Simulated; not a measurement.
Ra86+, configuration [He]. All-electron calculation, scalar-relativistic Kohn-Sham, exchange-only LDA, spin-polarised, spherical densities, point nucleus. Program: a radial shooting solver on a logarithmic mesh with Libxc functionals.

Unscreened Slater integrals over Kohn-Sham orbitals (eV). They are taken over the spin-up orbitals. Empty in this configuration: 2s.

F0(1s,1s): 1798.7
F0(1s,2s): 600.23
G0(1s,2s): 66.081
F0(2s,2s): 420.63

Time and hardware: the run behind this took 0.05 s (wall time) on one thread (processor not recorded).
